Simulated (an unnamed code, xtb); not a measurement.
**C2H8BN: which of two isomers lies lower**

Structure X: `BN(C)C`, a singlet. Structure Y: `CBNC`, a singlet. Both are isolated molecules in the gas phase, relaxed with r2SCAN-D4/def2-SVP; the shapes shown needn't be the lowest conformers.

X (Å):

```
atom    x (Å)    y (Å)    z (Å)
   C   1.9594  -1.1197   0.2342
   C   1.0840   0.9735  -0.6144
   B  -0.3041  -1.1011  -0.8424
   N   0.8562  -0.4479  -0.4280
   H  -0.4075  -2.2897  -0.6448
   H  -1.1727  -0.4597  -1.3871
   H   1.7339  -2.1872   0.3503
   H   2.8932  -1.0154  -0.3484
   H   2.1447  -0.6851   1.2337
   H   1.9891   1.1526  -1.2236
   H   1.2350   1.4807   0.3563
   H   0.2232   1.4289  -1.1198
```

Y (Å):

```yaml
atoms:
  - { symbol: C, position_ang: [-0.8503, -1.5907, -1.8593] }
  - { symbol: C, position_ang: [2.3184, -1.3454, 0.5383] }
  - { symbol: B, position_ang: [0.0592, -1.1915, -0.6377] }
  - { symbol: N, position_ang: [1.3797, -1.6347, -0.5241] }
  - { symbol: H, position_ang: [-0.3575, -2.2385, -2.6036] }
  - { symbol: H, position_ang: [-1.2119, -0.6874, -2.3813] }
  - { symbol: H, position_ang: [-1.7604, -2.1082, -1.5082] }
  - { symbol: H, position_ang: [-0.3609, -0.4790, 0.2540] }
  - { symbol: H, position_ang: [1.7591, -2.2324, -1.2550] }
  - { symbol: H, position_ang: [3.2169, -0.8227, 0.1648] }
  - { symbol: H, position_ang: [1.8335, -0.6981, 1.2819] }
  - { symbol: H, position_ang: [2.6559, -2.2628, 1.0527] }
```

**Question.** Estimate which is lower in electronic energy at CCSD(T)/def2-SVP + ΔMP2/def2-TZVPP, and by roughly how much.

**Answer.** The CCSD(T)/def2-SVP + ΔMP2/def2-TZVPP calculation puts structure Y lower, by 0.621 eV.

Level by level:

```json
{"level": "GFN2-xTB", "geometry": "GFN2-xTB", "E(Y) − E(X) (eV)": "+0.222", "departure from the last row (eV)": "+0.843", "job, with rough time for the two": "optimisation"}
{"level": "HF/STO-3G", "geometry": "GFN2-xTB", "E(Y) − E(X) (eV)": "−0.461", "departure from the last row (eV)": "+0.160", "job, with rough time for the two": "single point, 0.38 s"}
{"level": "r2SCAN-D4/def2-SVP//GFN2-xTB", "geometry": "GFN2-xTB", "E(Y) − E(X) (eV)": "−0.688", "departure from the last row (eV)": "−0.067", "job, with rough time for the two": "single point, 3.1 s"}
{"level": "r2SCAN-D4/def2-SVP", "geometry": "r2SCAN-D4/def2-SVP", "E(Y) − E(X) (eV)": "−0.684", "departure from the last row (eV)": "−0.063", "job, with rough time for the two": "optimisation, 21 s"}
{"level": "HF/def2-SVP", "geometry": "r2SCAN-D4/def2-SVP", "E(Y) − E(X) (eV)": "−0.666", "departure from the last row (eV)": "−0.044", "job, with rough time for the two": "part of the CCSD(T) run"}
{"level": "MP2/def2-SVP", "geometry": "r2SCAN-D4/def2-SVP", "E(Y) − E(X) (eV)": "−0.618", "departure from the last row (eV)": "+0.004", "job, with rough time for the two": "part of the CCSD(T) run"}
{"level": "CCSD(T)/def2-SVP", "geometry": "r2SCAN-D4/def2-SVP", "E(Y) − E(X) (eV)": "−0.585", "departure from the last row (eV)": "+0.036", "job, with rough time for the two": "single point"}
{"level": "CCSD(T)/def2-SVP + ΔMP2/def2-TZVPP", "geometry": "r2SCAN-D4/def2-SVP", "E(Y) − E(X) (eV)": "−0.621", "departure from the last row (eV)": "", "job, with rough time for the two": "single point, 25 s"}
```

As drawn, Y has 1 C–B, 1 N–H in place of 1 C–N, 1 B–H.

GFN2-xTB puts the two in the other order. The largest departure from CCSD(T)/def2-SVP + ΔMP2/def2-TZVPP is that of GFN2-xTB, 0.843 eV. The last row adds to CCSD(T) the change of the MP2 difference between the two basis sets, here −0.036 eV.

With harmonic frequencies from r2SCAN-D4/def2-SVP (ideal gas, rigid rotor, one conformer each, 298.15 K, 1 atm): the zero-point term adds +0.007 eV; ΔH is −0.599 and ΔG −0.651 eV.

The correlated steps freeze 4 core orbitals. Run with the unnamed code, xtb 6.7.1; the last row on 2 threads of Intel(R) Xeon(R) Processor @ 2.70GHz on a shared host.
